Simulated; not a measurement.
Reaction (formal exchange of groups at the Si–C bond): `O/C=C(\Cl)[SiH2]O` + `F[SiH2]O[SiH3]` → `O[SiH2][SiH2]O[SiH3]` + `O/C=C(/F)Cl`

Gas-phase electronic energies from the program, PBE0-D4/def2-TZVP geometries. CCSD(T)/CBS adds triple-zeta CCSD(T) − MP2 to the extrapolated MP2 energy (def2 sets, frozen cores). Double bonds are as drawn, so ΔE can hold a change between cis and trans. DFT in def2-TZVPP. B3LYP here is the variant with VWN-RPA as its local correlation; programs differ in this. Each species was taken in one conformer, which may not be the lowest.

Is it downhill or uphill in electronic energy at CCSD(T)/CBS, and by how much? (An estimate is asked.)

The program gave: Uphill: ΔE = +3.13 eV.

What do these levels give: r2SCAN-D4, PBE0-D4, B3LYP-D4, ωB97M-V, B2PLYP, HF/def2-TZVPP, MP2/def2-TZVPP, SCS-MP2/def2-TZVPP, CCSD/def2-TZVPP, HF/def2-QZVPP, HF/CBS(def2), CCSD/CBS(def2)? (Estimate.)

The program gave: r2SCAN-D4 2.93, PBE0-D4 2.79, B3LYP-D4 2.92, ωB97M-V 3.03, B2PLYP 3.08, HF/def2-TZVPP 3.25, MP2/def2-TZVPP 3.28, SCS-MP2/def2-TZVPP 3.22, CCSD/def2-TZVPP 3.09, HF/def2-QZVPP 3.28, HF/CBS(def2) 3.29, CCSD/CBS(def2) 3.15 eV.

Largest T1 diagnostic among the species: 0.013.

From PBE to PBE0 (25 % exact exchange), in def2-TZVPP and without D4, ΔE moves by +0.15 eV.

Wall times of runs on species here (7 to 13 atoms): PBE0-D4/def2-TZVPP single point (4 runs), 3.5 to 4.9 s each; CCSD(T)/def2-TZVPP single point (4 runs), 67 s to 6 min each. They ran on 2 to 4 threads of Arm Neoverse V1 or Arm Neoverse V2 (where recorded). Some hosts were shared, and the program was a development build.
